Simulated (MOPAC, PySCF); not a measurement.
C3H8Si, SMILES `C/[SiH]=C/C`, neutral singlet in the gas phase. 

Cartesian coordinates (Å):
SMILES: C/[SiH]=C/C
```xyz
12

C     -2.2157    -0.0477     0.1691
C     -0.7695     0.2096     0.4510
Si     0.5647    -0.2508    -0.5072
C      2.3381     0.1139    -0.0743
H     -2.6815    -0.6350     0.9684
H     -2.7824     0.8874     0.0958
H     -2.3623    -0.5934    -0.7661
H     -0.5553     0.7506     1.3715
H      0.3579    -0.9910    -1.7760
H      2.8149     0.7226    -0.8460
H      2.9162    -0.8075     0.0273
H      2.3838     0.6567     0.8715
```
Charge 0, multiplicity 1.

All levels are single points at this geometry (PBE0-D3(BJ)/def2-TZVP); Pople sets use spherical d functions. Orbital energies aren't observables, and empty levels follow the basis.

```json
[
 {"level": "PBE0-D3(BJ)/def2-TZVP in PySCF", "HOMO (eV)": "-5.80", "LUMO (eV)": "-0.50", "gap (eV)": "5.30", "dipole (D)": "1.22", "vertical IE, Delta-SCF (eV)": "7.71"},
 {"level": "M06-2X/6-31G* in PySCF", "HOMO (eV)": "-6.69", "LUMO (eV)": "0.59", "gap (eV)": "7.29", "dipole (D)": "1.04", "vertical IE, Delta-SCF (eV)": "–"},
 {"level": "PBE/6-31G* in PySCF", "HOMO (eV)": "-4.68", "LUMO (eV)": "-0.97", "gap (eV)": "3.71", "dipole (D)": "0.92", "vertical IE, Delta-SCF (eV)": "7.68"},
 {"level": "HF/6-31G* in PySCF", "HOMO (eV)": "-7.68", "LUMO (eV)": "3.18", "gap (eV)": "10.85", "dipole (D)": "1.26", "vertical IE, Delta-SCF (eV)": "6.40"},
 {"level": "AM1 in MOPAC", "HOMO (eV)": "-8.55", "LUMO (eV)": "-0.27", "gap (eV)": "8.29", "dipole (D)": "0.23", "vertical IE, Delta-SCF (eV)": "–"},
 {"level": "PM6 in MOPAC", "HOMO (eV)": "-7.53", "LUMO (eV)": "0.12", "gap (eV)": "7.65", "dipole (D)": "2.24", "vertical IE, Delta-SCF (eV)": "–"}
]
```
